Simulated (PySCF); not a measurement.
Isomers of C4H11NSi, one conformer each. Computed, not measured: core-valence-separated Tamm–Dancoff BHandHLYP/aug-pcX-1 (pcseg-1 on H, def2-SVPD on Si) in PySCF, non-relativistic, gas phase, PBE0-D3(BJ)/def2-SVP geometry. Absolute energies from this functional tend to lie a few eV below measured edges; no shift was applied.

P. `C[C@H]1CC[SiH2]N1`
Q. `CN[C@@H]1CC[SiH2]1`
R. `[SiH3]NCC1CC1`
S. `CN(C)[SiH]1CC1`

Main lines, eV (oscillator strength):
1. C K: 284.9 (0.011), 285.4 (0.021), 285.6 (0.022), 285.7 (0.021), 285.7 (0.014); N K: 399.6 (0.020), 401.0 (0.006), 401.3 (0.006), 401.4 (0.013), 401.6 (0.004)
2. C K: 285.6 (0.016), 285.7 (0.022), 286.0 (0.015), 286.0 (0.024), 286.4 (0.020); N K: 399.1 (0.012), 400.2 (0.025), 400.8 (0.003), 400.9 (0.009), 401.2 (0.005)
3. C K: 285.0 (0.052), 285.5 (0.034), 285.7 (0.044), 286.2 (0.023), 286.3 (0.016); N K: 400.0 (0.013), 400.4 (0.002), 401.2 (0.003), 401.4 (0.011), 401.5 (0.008)
4. C K: 285.1 (0.010), 285.2 (0.010), 285.6 (0.013), 285.6 (0.017), 285.7 (0.025); N K: 399.0 (0.012), 399.9 (0.015), 400.6 (0.009), 400.7 (0.010), 401.3 (0.006)
Listed: the first five lines at most of each edge with a tenth or more of its strongest line's intensity; roots within 0.03 eV on the same or equivalent atoms are summed. Only the lowest roots were sought, and the top ones are left out.

Question: Which spectrum belongs to which isomer?

Answer: 1 = Q, 2 = R, 3 = S, 4 = P.
- P: first C line listed at 285.1 eV, hole on the sp3 carbon bound to silicon; first N line listed at 399.0 eV, hole on the silicon-bound nitrogen.
- Q: first C line listed at 284.9 eV, hole on the sp3 carbon bound to silicon; first N line listed at 399.6 eV, hole on the secondary amine nitrogen.
- R: first C line listed at 285.6 eV, hole on the three-membered-ring carbon; first N line listed at 399.1 eV, hole on the silicon-bound nitrogen.
- S: first C line listed at 285.0 eV, hole on the sp3 carbon bound to silicon; first N line listed at 400.0 eV, hole on the silicon-bound nitrogen.

Question: What are the ground-state energies of the isomers at BHandHLYP/aug-pcX-1 (pcseg-1 on H, def2-SVPD on Si), relative to the lowest?

Answer: P 0.0, Q 172.0, R 133.1, S 168.5 kJ/mol (electronic energies on these geometries, no dispersion or zero-point terms).

Time and hardware: 4 timed runs behind this (inputs of 17 atoms) needed 40 to 68 s of wall time each, on one thread of Arm Neoverse N1 or Intel Xeon at 2.5 GHz (where recorded). Some hosts were shared with other jobs, which can slow a run.
